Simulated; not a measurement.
Molecular dynamics of ClH$_{8}$NSi$_{2}$

Input:

```yaml
crystal:
  periodic: [false, false, false]
  atoms:
    - { symbol: Si, position_ang: [-0.8263, 0.2177, -0.3301] }
    - { symbol: Si, position_ang: [0.8515, -1.3008, 0.9526] }
    - { symbol: H, position_ang: [-0.9055, -0.9891, -1.194] }
    - { symbol: H, position_ang: [-2.1766, 0.3288, 0.2027] }
    - { symbol: "N", position_ang: [-0.0292, 1.2332, -1.4516] }
    - { symbol: H, position_ang: [0.2039, 0.4433, 1.1333] }
    - { symbol: Cl, position_ang: [-0.4429, 2.0717, 1.2944] }
    - { symbol: H, position_ang: [1.6416, -1.3013, 2.184] }
    - { symbol: H, position_ang: [-0.0886, -2.4123, 1.057] }
    - { symbol: H, position_ang: [1.7733, -1.5519, -0.1488] }
    - { symbol: H, position_ang: [-0.1014, 1.0484, -2.4387] }
    - { symbol: H, position_ang: [0.1001, 2.2122, -1.2608] }
magnetization:
  spin_polarized: true
basis:
  gaussian: { orbitals: "6-31G" }
hamiltonian:
  xc: pbe0
  dispersion: d4
md:
  timestep: 0.5
  n_steps: 150
  ensemble: nve
  temperature: 100.0
  initial_velocities: maxwell_boltzmann
  seed: 21448
```

Launched with:

```bash
$ dft run input.yaml --threads 1 --pin off --max-ram 2048MiB --backend cpu --events-out ev --progress --plain --runs-dir out
```

It starts from a rough guess of a transition structure, not a stationary point.

Output, in part (step lines, the closing report, with atoms numbered from 0):

```
md step     0: t =     0.00 fs  T =   100.0 K  F+E_penalty+E_count = -29880.00894276 eV  E_kin = 0.129260 eV  conserved = -29879.87968276 eV  (26 SCF iters)
md step     1: t =     0.50 fs  T =   103.6 K  F+E_penalty+E_count = -29880.01356822 eV  E_kin = 0.133912 eV  conserved = -29879.87965578 eV  (24 SCF iters)
md step     2: t =     1.00 fs  T =   112.8 K  F+E_penalty+E_count = -29880.02545870 eV  E_kin = 0.145789 eV  conserved = -29879.87966968 eV  (23 SCF iters)
md step     3: t =     1.50 fs  T =   127.4 K  F+E_penalty+E_count = -29880.04435386 eV  E_kin = 0.164615 eV  conserved = -29879.87973846 eV  (24 SCF iters)
md step     4: t =     2.00 fs  T =   146.4 K  F+E_penalty+E_count = -29880.06911659 eV  E_kin = 0.189253 eV  conserved = -29879.87986387 eV  (24 SCF iters)
md step     5: t =     2.50 fs  T =   168.4 K  F+E_penalty+E_count = -29880.09772079 eV  E_kin = 0.217695 eV  conserved = -29879.88002595 eV  (26 SCF iters)
md step     6: t =     3.00 fs  T =   191.4 K  F+E_penalty+E_count = -29880.12757867 eV  E_kin = 0.247395 eV  conserved = -29879.88018409 eV  (26 SCF iters)
md step     7: t =     3.50 fs  T =   213.4 K  F+E_penalty+E_count = -29880.15617956 eV  E_kin = 0.275887 eV  conserved = -29879.88029209 eV  (26 SCF iters)
[... lines left out ...]
Total energy: -29882.19733638 eV, -1098.1504972310 hartree
Atom 0 at    -1.203652     1.124809    -0.556627 Å, force    -0.836975    -1.824981    -2.249849 eV/Å
Atom 1 at     1.451055    -2.069992     1.560794 Å, force     2.022364    -0.495908    -1.498243 eV/Å
Atom 2 at    -1.117462    -0.366050    -0.378484 Å, force     0.192393     0.117978     0.206364 eV/Å
Atom 3 at    -2.608627     1.434401    -0.812279 Å, force    -0.614209     0.516244     0.131965 eV/Å
Atom 4 at    -0.351797     1.396001    -2.062196 Å, force     0.271239     0.184933     0.746227 eV/Å
Atom 5 at     0.584240    -2.025708     2.634273 Å, force    -1.707644     0.219626     2.081826 eV/Å
Atom 6 at    -0.547331     1.958002     1.215258 Å, force     0.694588     1.040569     1.730179 eV/Å
Atom 7 at     2.773995    -2.632782     1.978260 Å, force     0.191491     0.157372     0.244920 eV/Å
Atom 8 at     1.016370    -3.085880     0.599563 Å, force    -0.487992    -0.323040    -0.624755 eV/Å
Atom 9 at     1.670637    -0.764317     0.917288 Å, force    -0.029429     0.468001    -0.222332 eV/Å
Atom 10 at     0.534815     0.925523    -2.090890 Å, force     0.367442    -0.066096    -0.598951 eV/Å
Atom 11 at    -0.442782     2.186613    -2.679003 Å, force    -0.063268     0.005303     0.052649 eV/Å
Dipole moment:     0.019987     0.045851    -0.476860 e Å
```

The steps, from the saved trajectory:

```csv
time (fs),T (K),potential energy less start (eV),conserved less start (meV/atom)
0.0,100,0.000,0.00
2.5,168,-0.089,-0.03
5.0,266,-0.215,-0.04
7.5,366,-0.344,-0.03
10.0,474,-0.485,-0.13
12.5,448,-0.449,0.01
15.0,580,-0.622,-0.12
17.5,610,-0.661,-0.10
20.0,517,-0.539,0.00
22.5,596,-0.641,-0.01
25.0,802,-0.909,-0.13
27.5,818,-0.929,-0.05
30.0,888,-1.020,-0.04
32.5,1047,-1.226,-0.12
35.0,1030,-1.203,-0.05
37.5,1055,-1.234,0.01
40.0,1263,-1.504,-0.10
42.5,1368,-1.641,-0.09
45.0,1473,-1.775,-0.03
47.5,1692,-2.060,-0.13
50.0,1710,-2.082,-0.07
52.5,1692,-2.058,-0.01
55.0,1806,-2.206,-0.09
57.5,1838,-2.248,-0.14
60.0,1721,-2.096,0.00
62.5,1757,-2.143,-0.09
65.0,1751,-2.135,-0.09
67.5,1682,-2.045,-0.02
70.0,1746,-2.128,-0.05
72.5,1856,-2.272,-0.15
75.0,1793,-2.188,-0.03
```

All steps were run. The conserved energy stayed within 0.16 meV per atom of its start (net change -0.029 meV per atom), so the integration is sound. The system heated up, since it started high on the potential surface and ran downhill. A run of 0.075 ps of so small a system gives no equilibrium averages. The orbitals stay closed-shell, which can raise the energy where a bond breaks towards radicals; this wasn't checked here. Limits of this set-up: no polarisation functions.

The step under study would form Si1–Cl7, Si2–H6 and break Si1–Si2, H6–Cl7. These pairs go: Si1–Cl7 2.49 → 2.07 Å, Si2–H6 1.87 → 1.38 Å, Si1–Si2 2.60 → 4.66 Å, H6–Cl7 1.76 → 4.38 Å. In the last frame they stand as after the step (other bonds may differ from the relaxed reactants and products). It ends as ClH4NSi + H4Si. Pairs count as bonded within 1.25 times the sum of covalent radii (0.12 Å more for H–H).

Last frame:

```xyz
12
Properties=species:S:1:pos:R:3
Si -1.204 1.125 -0.557
Si 1.451 -2.070 1.561
H -1.117 -0.366 -0.379
H -2.609 1.434 -0.812
N -0.352 1.396 -2.062
H 0.584 -2.026 2.634
Cl -0.547 1.958 1.215
H 2.774 -2.633 1.978
H 1.016 -3.086 0.600
H 1.671 -0.764 0.917
H 0.535 0.925 -2.091
H -0.443 2.187 -2.679
```

Run time: 8.1 min on 1 CPU thread of a shared host.
